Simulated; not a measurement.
Input (MP2/def2-TZVP):

Input:
```yaml
crystal:
  periodic: [false, false, false]
  atoms:
    - {symbol: Zr, position_ang: [0.21365065, -0.00007267, -0.05005740]}
    - {symbol: F, position_ang: [-0.74201059, 1.35210404, -1.03129778]}
    - {symbol: F, position_ang: [-0.20754787, -1.35178106, 1.25377510]}
basis:
  gaussian:
    orbitals: def2-TZVP
magnetization: {spin_polarized: true, initial_magnetization: 2}
correlation: {method: mp2, electrons: outside_noble_gas}
relax: {f_tol: 0.003, max_steps: 100}
```

End of the output:

```
relax step   3: F+E_penalty+E_count = -6699.40931440 eV  Δ(F+E_penalty+E_count) = -2.112e-4 eV  max|allowed force component| = 1.902e-2 eV/Å  Δτ_max = 0.0050 Å  (53 SCF iters, accepted)
these checks for a lower state are left out or cut short: starts, cluster_reference, orbital_swaps, neighbouring_geometries, increment
integrals: 0.06 GiB planned
818 factors; integrals over basis functions are off by at most 2.7e-4 eV
mean field: 0.26 GiB planned
mean field -6683.80331220 eV, -245.6252412788 hartree, gradient 2.1e-6 eV, S^2 2.004670; 0 other end points of the search recorded, 0 dependent functions left out
6 core orbitals not correlated, not the lowest: weight in the atoms' cores, before any rotation towards them, 0.549 or more for the frozen orbitals, at most 0.450 for the correlated occupied ones
reference -6683.80331220 eV, -245.6252412788 hartree; 10, 8 occupied and 86, 88 virtual orbitals, 818 factors
densities: 0.28 GiB planned
second order -15.60609237 eV of doubles, -0.00000000 eV of singles
the calculation of the forces begins
relax step   4: F+E_penalty+E_count = -6699.40940457 eV  Δ(F+E_penalty+E_count) = -9.017e-5 eV  max|allowed force component| = 2.474e-2 eV/Å  Δτ_max = 0.0088 Å  (54 SCF iters, accepted)
these checks for a lower state are left out or cut short: starts, cluster_reference, orbital_swaps, neighbouring_geometries, increment
integrals: 0.06 GiB planned
818 factors; integrals over basis functions are off by at most 2.7e-4 eV
mean field: 0.26 GiB planned
mean field -6683.80302637 eV, -245.6252307747 hartree, gradient 9.1e-7 eV, S^2 2.004675; 0 other end points of the search recorded, 0 dependent functions left out
6 core orbitals not correlated, not the lowest: weight in the atoms' cores, before any rotation towards them, 0.546 or more for the frozen orbitals, at most 0.452 for the correlated occupied ones
reference -6683.80302637 eV, -245.6252307747 hartree; 10, 8 occupied and 86, 88 virtual orbitals, 818 factors
densities: 0.28 GiB planned
second order -15.60642682 eV of doubles, -0.00000000 eV of singles
the calculation of the forces begins
relax step   5: F+E_penalty+E_count = -6699.40945319 eV  Δ(F+E_penalty+E_count) = -4.862e-5 eV  max|allowed force component| = 5.096e-4 eV/Å  Δτ_max = 0.0019 Å  (46 SCF iters, accepted)
these checks for a lower state are left out or cut short: cluster_reference
integrals: 0.06 GiB planned
818 factors; integrals over basis functions are off by at most 2.7e-4 eV
mean field: 0.26 GiB planned
mean field evaluation 224: about -6683.7991 eV, gradient 5.1e-1 eV
mean field evaluation 256: about -6681.5768 eV, gradient 2.3e-2 eV
mean field evaluation 288: about -6681.7342 eV, gradient 1.2e0 eV
mean field evaluation 320: about -6683.8021 eV, gradient 2.0e-2 eV
mean field evaluation 352: about -6683.7899 eV, gradient 9.2e-2 eV
mean field -6683.80302637 eV, -245.6252307747 hartree, gradient 9.1e-7 eV, S^2 2.004675; 15 other end points of the search recorded, 0 dependent functions left out
6 core orbitals not correlated, not the lowest: weight in the atoms' cores, before any rotation towards them, 0.546 or more for the frozen orbitals, at most 0.452 for the correlated occupied ones
reference -6683.80302637 eV, -245.6252307747 hartree; 10, 8 occupied and 86, 88 virtual orbitals, 818 factors
densities: 0.28 GiB planned
second order -15.60642682 eV of doubles, -0.00000000 eV of singles
the calculation of the forces begins
mean field evaluation 384: about -6683.8002 eV, gradient 2.4e-2 eV
Total energy: -6699.40945319 eV, -246.1987563819 hartree
Atom 0 at     0.200053    -0.000068    -0.046872 Å, force     0.000357    -0.000000    -0.000084 eV/Å
Atom 1 at    -0.738151     1.366972    -1.045457 Å, force    -0.000279     0.000510    -0.000389 eV/Å
Atom 2 at    -0.197810    -1.366653     1.264749 Å, force    -0.000078    -0.000509     0.000472 eV/Å
Dipole moment:     0.240408    -0.000082    -0.056326 e Å
Checks for a lower state left out: cluster_reference
```

The spin state was set by rule; other spins were not relaxed.
